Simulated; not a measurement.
Which is lower?

The two ends of one reaction step of CH3BCl2O, closed shell (PBE0-D4/def2-TZVP).

A:

| atom | x (Å) | y (Å) | z (Å) |
| --- | --- | --- | --- |
| B1 | 0.1332 | -1.1322 | 0.5977 |
| Cl2 | 0.9922 | -1.7602 | -0.8060 |
| O3 | -0.3340 | 0.1145 | 0.6485 |
| C4 | -0.1905 | 1.0518 | -0.4079 |
| H5 | 0.8642 | 1.2362 | -0.6193 |
| Cl6 | -0.1213 | -2.1737 | 1.9818 |
| H7 | -0.6656 | 1.9747 | -0.0803 |
| H8 | -0.6782 | 0.6889 | -1.3143 |

B:

B1  (-0.554, -0.266, 0.788)
Cl2  (2.624, -0.696, -1.453)
O3  (-1.687, 0.379, 1.008)
C4  (-0.873, 0.816, -0.200)
H5  (2.005, -1.126, -0.413)
Cl6  (0.355, -1.544, 1.502)
H7  (-0.489, 1.826, -0.096)
H8  (-1.382, 0.611, -1.137)
(Å)

Basis: def2-TZVPP; cores frozen in the correlated methods. B3LYP uses VWN-RPA correlation.

(1) Which structure is lower at CCSD(T), and by how much? (Judge from chemistry; the value comes from the calculation.)

The T1 diagnostic stays at or below 0.013.

## Answers

(1) Computed: A, by 58.64 kcal/mol (electronic energy, against the other). By their contacts, A is CH₃BCl₂O ([CH3][O][B]([Cl])[Cl]) and B is a complex of CH₂BClO ([Cl][B]1[CH2][O]1) + HCl.

All methods give the same order:

| method | E(B) − E(A) (kcal/mol) |
| --- | --- |
| SPW92 | 61.64 |
| PBE-D4 | 56.19 |
| BLYP-D4 | 55.99 |
| r2SCAN-D4 | 59.36 |
| B97M-V | 58.11 |
| PBE0-D4 | 59.66 |
| B3LYP-D4 | 58.92 |
| r2SCAN0-D4 | 61.64 |
| BHLYP-D4 | 63.11 |
| CAM-B3LYP-D4 | 60.24 |
| wB97X-V | 59.69 |
| wB97M-V | 59.26 |
| B2PLYP | 58.57 |
| PBE-QIDH | 61.46 |
| RPA on PBE | 56.37 |
| HF | 63.83 |
| MP2 | 59.47 |
| CCSD | 59.35 |
| CCSD(T) | 58.64 |

Labels in which every atom is bracketed show which atoms are joined, not bond orders.

For scale, one of the runs: CCSD(T)/def2-TZVPP, 219 basis functions, launched by `dft run in.yaml --threads 4 --pin off --events-out ev --progress --plain --max-ram 9574MiB`. Time: 79 s of wall clock on 4 CPU threads of an Arm Neoverse V2; the host was shared. Peak host memory: 3.3 GiB.
